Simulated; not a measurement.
Question: All-electron atom: Sg4+ in [Rn] 5f14 6d2. Method: Dirac Kohn-Sham, OLYP, spin-unpolarised, spherical densities, finite nucleus; open shells fill j = l - 1/2 first; Fermi nuclear charge, rms radius 5.97 fm (estimated from 0.836 A^(1/3) + 0.57 fm); computed with a radial shooting solver on a logarithmic mesh with Libxc functionals.

Spin-orbit splittings of the eigenvalues, e(l+1/2) - e(l-1/2), with zeta = 2 splitting/(2l+1) and mean radii in bohr:

shell  occ.  splitting (eV)  zeta (eV)  <r> j=l-1/2  <r> j=l+1/2
2p        6            7968       5312      0.03523      0.04757
3p        6            1903       1268       0.1092       0.1312
3d       10           347.2      138.9       0.1122       0.1183
4p        6           530.2      353.5       0.2487       0.2897
4d       10           90.47      36.19       0.2819       0.2932
4f       14           25.99      7.426       0.2735       0.2788
5p        6               ?          ?       0.5176       0.6014
5d       10           21.06      8.426       0.6463       0.6734
5f       14           3.746      1.070       0.8461       0.8687
6p        6           25.96      17.31        1.171        1.405
6d        2           2.149     0.8594        1.840        1.935

Estimate the 5p splitting.

Answer: 144.8 eV (zeta = 96.56 eV).

Run time: the run behind this took 0.31 s of wall time on one thread (processor not recorded).
